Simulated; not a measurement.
A nudged elastic band was laid between two geometries of FGeH₃O (6 atoms, charge 0, multiplicity 1).

Level of theory: RKS B3LYP-D4/def2-SVP.

```json
{
 "movable images": "9",
 "climbing image": "yes",
 "spring": "5.0 eV/Å²",
 "optimiser": "quadratic models (default)",
 "start path": "through a guess of the saddle point",
 "force threshold": "0.05 eV/Å",
 "iteration limit": "60",
 "end points": "relaxed"
}
```

Image 0:

```xyz
6
Properties=species:S:1:pos:R:3
Ge 0.187 -0.120 0.399
H -0.196 0.202 1.845
O 1.944 -0.333 0.401
H 2.308 -0.574 -0.462
F -0.177 1.274 -0.590
H -0.543 -1.296 -0.273
```

Image 10:

```xyz
6
Properties=species:S:1:pos:R:3
Ge -0.596 0.592 0.252
H 1.426 -1.064 1.103
O 1.426 -0.100 0.999
H 1.766 0.051 0.092
F 0.445 0.665 -1.237
H -0.944 -0.990 0.111
```

Question: What changes between the two ends?

Answer: Bonds broken: Ge1–H2. Bonds formed: H2–O3.

Question: Give the energies along the band, and the barrier.

Answer: The run converged. The highest image is number 4 of 0 to 10, 2.56 eV above the first end and 1.86 eV above the last; the last end lies 0.70 eV above the first. Neighbouring images differ by up to 1.4 eV, so the band resolves the path poorly. A vibrational analysis at the climbing image gives one clearly imaginary mode, 1403i cm⁻¹: a first-order saddle point. The orbitals stay closed-shell, which can raise the energy where a bond breaks towards radicals; this wasn't checked here.

```csv
image,path coordinate (Å),energy (eV),Ge1–H2 (Å),H2–O3 (Å)
0,0.00,0.00,1.53,2.64
1,0.58,0.07,1.53,2.68
2,1.16,0.16,1.54,2.64
3,1.74,1.13,1.52,2.05
4,2.32,2.56,1.63,1.42
5,2.87,1.24,2.11,0.99
6,3.43,0.88,2.71,0.97
7,3.98,0.86,2.83,0.97
8,4.53,0.83,2.85,0.97
9,5.08,0.75,2.84,0.97
10,5.64,0.70,2.75,0.97
```

Question: What is the geometry of the highest image?

Answer: 
```xyz
6
Properties=species:S:1:pos:R:3:forces:R:3
Ge -0.217 -0.037 0.338 0.00 0.02 -0.01
H 0.883 -0.002 1.542 0.00 -0.01 0.00
O 1.773 -0.030 0.434 0.00 0.02 -0.01
H 2.213 -0.884 0.276 -0.01 -0.01 0.01
F -0.538 1.350 -0.685 0.01 -0.02 0.02
H -0.590 -1.243 -0.586 0.00 0.00 0.00
```

The run took 4.2 min on 1 thread of Arm Neoverse V2, with other jobs on the host, peak memory 0.15 GiB.
